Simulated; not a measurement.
A set of 12 reactions (hydrolysis), with CCSD(T)/CBS values in kJ/mol:

| reaction | ΔE |
| --- | --- |
| `CBB([SiH3])Cl` + H₂O → `CBO` + `[SiH3]BCl` | -148.4 |
| `N[Si]F` + H₂O → `O[Si]F` + NH₃ | -37.6 |
| `C#COCC` + H₂O → `CCO` + `C#CO` | 22.4 |
| `NBN` + H₂O → `NBO` + NH₃ | -24.5 |
| `[GeH3][C]1=CC1` + H₂O → `OC1=CC1` + GeH₄ | 80.6 |
| `CBN` + H₂O → `CBO` + NH₃ | -4.2 |
| `CNC(N)O` + H₂O → `NC(O)O` + CH₃NH₂ | 11.8 |
| `C/N=C\CCl` + H₂O → `C/N=C/O` + `CCl` | -19.3 |
| `C=NC(=N)S` + H₂O → `C=NC(=N)O` + H₂S | -15.3 |
| `CCBO[SiH3]` + H₂O → `CCBO` + `O[SiH3]` | 3.0 |
| `C[Si](F)(F)[SiH3]` + H₂O → `O[Si](F)(F)[SiH3]` + CH₄ | -114.4 |
| `C[SiH2]C(O)O` + H₂O → `C[SiH2]O` + `OCO` | -115.1 |

Calculated with an electronic-structure code (gas phase, PBE0-D4/def2-TZVP geometries, no zero-point term in ΔE). CBS: MP2 limit from def2 TZ/QZ plus the TZ coupled-cluster correction, frozen cores. Small cases extrapolate CCSD(T) itself. Double bonds are as drawn, so ΔE can hold a change between cis and trans. Functionals use def2-TZVPP. B3LYP here is the variant with VWN-RPA as its local correlation; programs differ in this. For Ge outer-core shells are correlated without core-valence functions, which leaves a few kJ/mol of doubt a bond. Scalar relativity is left out up to krypton. One conformer a species, not always the lowest.

(1) Give the mean, mean absolute and largest difference (level minus CCSD(T)/CBS, kJ/mol) for: PBE-D4, PBE0-D4, B3LYP-D4, B2PLYP, r2SCAN, HF/def2-TZVPP, MP2/def2-TZVPP, SCS-MP2/def2-TZVPP, CCSD/def2-TZVPP, CCSD(T)/def2-TZVPP, HF/def2-QZVPP, MP2/def2-QZVPP, SCS-MP2/def2-QZVPP, MP2/CBS(def2). (An estimate is asked.)

The largest T1 diagnostic in the set is 0.015, for `C=NC(=N)O` (customary mark 0.02).

CCSD(T)/CBS is a level of theory with its own doubt, and the functionals carry their triple-zeta basis error, so these figures describe this set and don't rank the functionals.

Results:

(1) Computed: 
| level | mean | mean absolute | largest |
| --- | --- | --- | --- |
| PBE-D4 | -2.8 | 7.3 | -27.0 |
| PBE0-D4 | -3.4 | 6.1 | -21.4 |
| B3LYP-D4 | -5.5 | 5.5 | -19.7 |
| B2PLYP | -8.0 | 8.0 | -14.6 |
| r2SCAN | -7.6 | 7.6 | -23.7 |
| HF/def2-TZVPP | -16.1 | 16.1 | -31.6 |
| MP2/def2-TZVPP | -1.4 | 3.1 | -8.0 |
| SCS-MP2/def2-TZVPP | -4.4 | 4.4 | -11.3 |
| CCSD/def2-TZVPP | -5.0 | 5.0 | -10.6 |
| CCSD(T)/def2-TZVPP | -3.6 | 3.6 | -6.5 |
| HF/def2-QZVPP | -15.9 | 15.9 | -31.0 |
| MP2/def2-QZVPP | 0.8 | 2.8 | 7.9 |
| SCS-MP2/def2-QZVPP | -2.4 | 3.1 | -8.3 |
| MP2/CBS(def2) | 2.2 | 3.3 | 10.4 |

Wall times of runs on species here (3 to 14 atoms): PBE-D4/def2-TZVPP single point (34 runs), 0.2 to 6.5 s each on 2 to 4 threads; B3LYP-D4/def2-TZVPP single point (34 runs), 0.25 to 9.5 s each on 2 to 4 threads; MP2/def2-QZVPP single point (20 runs), 4.3 to 43 s each on 2 to 4 threads; PBE0-D4/def2-TZVP vibrational analysis (27 runs), 0.8 s to 4 min each on 2 to 4 threads, plus one NVIDIA H100 GPU for one of the runs. They ran on various AMD EPYC, Arm Neoverse and Intel Xeon processors (where recorded). Some hosts and some GPUs were shared, so the times are rough. The program was a development build.
